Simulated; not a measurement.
Reactions of C₂H₇AsO, SMILES `OCC[AsH2]`.

Gas-phase electronic energies from the program, PBE0-D4/def2-TZVP geometries. CBS: MP2 limit from def2 TZ/QZ plus the TZ coupled-cluster correction, frozen cores. This one scheme is used for every species. DFT in def2-TZVPP. For As, Se outer-core shells are correlated without core-valence functions, which leaves a few kJ/mol of doubt a bond. Scalar relativity is left out up to krypton. One conformer a species, not always the lowest.

```csv
reaction,PBE0-D4 (kJ/mol),CCSD/CBS(def2) (kJ/mol),B2PLYP (kJ/mol),MP2/CBS(def2) (kJ/mol),CCSD(T)/CBS(def2) (kJ/mol)
`OCC[AsH2]` + `N[SiH3]` → `OCCN[SiH3]` + `[AsH3]`,30,36,33,43,36
`OCC[AsH2]` + `O[SiH3]` → `O[SiH2]C[AsH2]` + CH₃OH,-46,-43,-43,-46,-44
`OCC[AsH2]` + NH₃ → `NCCO` + `[AsH3]`,35,38,35,48,40
`OCC[AsH2]` + `C[SeH]` → `C[Se][AsH2]` + `CCO`,-74,-67,-72,-70,-67
```

Largest T1 diagnostic: 0.011, for `O[SiH2]C[AsH2]`.

Wall-clock times of runs on species here: PBE0-D4/def2-TZVP vibrational analysis (11 runs), 4.7 s to 4.9 min each. They ran on 2 to 4 threads of various AMD EPYC, Arm Neoverse and Intel Xeon processors (where recorded). Some shared hosts; development build.
